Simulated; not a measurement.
Values are calculated unless marked as measured or tabulated.
Question: All-electron atom: neutral neptunium in [Rn] 5f4 6d1 7s1 7p1 (not the ground configuration). Level of theory: scalar-relativistic Kohn-Sham, LDA (Slater exchange, Perdew-Wang correlation), spin-unpolarised, spherical densities, point nucleus (a radial shooting solver on a logarithmic mesh with Libxc functionals). Some entries of the table are withheld. Estimate them.

orbital  occ.  eigenvalue (eV)  <r> (bohr)  <1/r> (bohr^-1)
1s          2        -119143.5     0.01342            125.4
2s          2        -22372.34     0.05637            29.55
2p          6        -18509.11     0.05270            24.48
3s          2        -5670.426      0.1455            10.87
3p          6        -4601.722      0.1500            9.454
3d         10        -3692.418      0.1365            8.763
4s          2        -1455.575      0.3147            4.749
4p          6        -1106.798      0.3397            4.161
4d         10        -762.1769      0.3522            3.759
4f         14        -398.5651      0.3474            3.418
5s          2        -327.5456      0.6521            2.153
5p          6        -218.7507      0.7353            1.853
5d         10        -106.1168      0.8617            1.538
6s          2         -51.6469       1.434           0.9207
6p          6              (1)       1.778           0.7275
5f          4          -5.8456       1.402           0.9621
7s          1              (2)       3.869           0.3243
6d          1          -3.5439       3.081           0.4201
7p          1          -1.8855       5.689           0.2177

Answer: 
(1) 6p eigenvalue (eV): -25.5699
(2) 7s eigenvalue (eV): -5.3864

Time and hardware: the calculation behind this took 0.18 s (wall time) on one thread (processor not recorded).
